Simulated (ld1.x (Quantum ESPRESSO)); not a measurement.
# Plane-wave convergence, RRKJ potential for U (Z = 92)

- Element: U
- Generator: ld1.x (Quantum ESPRESSO) 7.5
- Type: norm-conserving RRKJ (Kleinman–Bylander form)
- Functional: LDA (PZ)
- Relativity: scalar-relativistic
- Frozen core: [Xe] 4f14 5d10
- Valence charge: 14
- Reference configuration: 5f2 6s2 6p6 6d2 7s2 7p0
- Partial waves: 6s (bound): rc 2.15 bohr; 6p (bound): rc 3.00 bohr; 5f (bound): rc 1.05 bohr; 6d (bound): rc 2.25 bohr
- Local potential: the d channel
- Core correction: none

Occupied shells without a wave of their own: 7s. They enter only through the test configuration that unscreens the potential.

The pseudo-atom Hamiltonian at the reference potential is diagonalised in spherical Bessel functions j_l(qr) that vanish at 20 bohr, with q² up to the cutoff. All-electron valence levels (Ry): 6s -3.7403, 7s -0.3502, 6p -1.8702, 7p -0.0964, 5f -0.4784, 6d -0.2385.

Problem. How do the lowest levels (Ry) of each channel move with the cutoff, and are there ghosts?

Solution.

```tsv
cutoff (Ry)	s #1	s #2	s #3	p #1	p #2	f #1	f #2	d #1	Σ f·Δε (mRy)
8	-3.4134	-0.3760	-0.0041	-1.8570	-0.0979	0.0993	0.2019	-0.2335	1919.0
15	-3.6588	-0.3818	-0.0045	-1.8702	-0.1012	0.0992	0.2012	-0.2377	1328.6
30	-3.7397	-0.3860	-0.0049	-1.8702	-0.1012	0.0991	0.1992	-0.2385	1156.7
45	-3.7402	-0.3860	-0.0049	-1.8702	-0.1012	0.0959	0.1414	-0.2385	1149.2
70	-3.7403	-0.3860	-0.0049	-1.8702	-0.1012	-0.3210	0.0999	-0.2385	315.2
100	-3.7403	-0.3860	-0.0049	-1.8702	-0.1012	-0.4681	0.0998	-0.2385	21.0
160	-3.7403	-0.3860	-0.0049	-1.8702	-0.1012	-0.4779	0.0998	-0.2385	1.3
230	-3.7403	-0.3860	-0.0049	-1.8702	-0.1012	-0.4785	0.0998	-0.2385	0.2
400	-3.7403	-0.3860	-0.0049	-1.8702	-0.1012	-0.4786	0.0998	-0.2385	0.0
```

Result: no extra level below or beside the all-electron valence levels (s, p, f, d tested); 10 mRy is reached at 110 Ry and 1 mRy at 180 Ry.

The potential misses its own reference levels by up to 0.5 eV. Its largest configuration-test error is -1247 meV.

Timing: the calculation behind this took 2.5 s of wall time on one thread (processor not recorded).
